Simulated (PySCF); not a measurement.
Si(CF3)2(H)(Me), SMILES FC(F)([SiH](C)C(F)(F)F)F (C3H4F6Si) (B3LYP/def2-SVP optimised geometry):

```
14

Si    -0.261    -0.631     0.000
C     -0.892    -1.497     1.528
C      1.676    -0.631     0.000
F      2.182    -0.016     1.089
F      2.197    -0.026    -1.082
F      2.137    -1.904     0.012
C     -0.845     1.215     0.000
F     -0.445     1.873     1.108
F     -0.391     1.904    -1.064
F     -2.197     1.272    -0.029
H     -0.703    -1.234    -1.281
H     -0.543    -2.541     1.552
H     -0.528    -0.987     2.434
H     -1.993    -1.496     1.548
```

Calculation: PySCF with B3LYP/def2-TZVP.

### Question
What are the frontier orbital energies and the dipole moment?

### Answer
HOMO-2 -10.17 eV, HOMO-1 -9.67 eV, HOMO -9.42 eV, LUMO -0.12 eV, LUMO+1 0.13 eV; dipole moment 2.90 D.

On the same geometry PBE/def2-TZVP run with PySCF gives HOMO-2 -8.88 eV, HOMO-1 -8.29 eV, HOMO -7.97 eV, LUMO -0.70 eV, LUMO+1 -0.49 eV; dipole moment 2.67 D.

Meta-Löwdin charges at B3LYP/def2-TZVP: Si1 0.76, C2 -0.59, C3 0.57, F4 -0.28, F5 -0.27, F6 -0.28, C7 0.57, F8 -0.28, F9 -0.27, F10 -0.28, H11 -0.08, H12 0.14, H13 0.14, H14 0.14.
